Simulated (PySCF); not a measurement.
C₃H₇AlO₂ (SMILES C=[CH][Al]([OH])[O]C), singlet, geometry from GFN2-xTB (such geometries of metal compounds can be far from the true shape).

PySCF was given this input:
```python
from pyscf import gto, scf

mol = gto.Mole()
mol.atom = '''
    Al    0.22802626    0.46448795    0.35833426
    C    -1.60028609    0.95936064   -0.22334597
    C    -2.34579765    0.17910071   -0.99240863
    H    -2.00589978    1.91211009    0.10363559
    H    -3.34504136    0.44913024   -1.31103781
    H    -1.98505753   -0.77664317   -1.34145455
    O     1.01812266    1.54547346    1.31214400
    H     1.51987135    2.12860418    1.86160046
    O     0.82232935   -0.98981412   -0.15401745
    C     1.27136298   -2.22489847   -0.61822315
    H     1.13962895   -2.29002897   -1.70194518
    H     2.33165781   -2.35598009   -0.38491508
    H     0.70520787   -3.03218742   -0.14537467
'''
mol.basis = 'def2-sv(p)'
mol.verbose = 4
mol.max_memory = 1800
mol.build()

mf = scf.RHF(mol)
mf = mf.density_fit(auxbasis='def2-universal-jkfit')
mf.kernel()
```

Problem. What dipole moment does PySCF with DF-HF/def2-SV(P) give?

Solution. 1.15 D

Problem. Give the number of basis functions at the level DF-HF/def2-SV(P).

Solution. 102

Problem. Give the HOMO-LUMO gap at the level DF-HF/def2-SV(P).

Solution. 13.14 eV

Problem. What is the computed total energy (DF-HF/def2-SV(P))?

Solution. -509.0937 Eh

Problem. What is the computed Mulliken (on the basis functions themselves) charges in atom order (DF-HF/def2-SV(P))?

Solution. Al1 1.33, C2 -0.56, C3 -0.24, H4 0.13, H5 0.14, H6 0.14, O7 -0.82, H8 0.37, O9 -0.81, C10 0.01, H11 0.10, H12 0.11, H13 0.10

Problem. Estimate the HOMO energy that DF-HF/def2-SV(P) returns for this input.

Solution. -9.93 eV
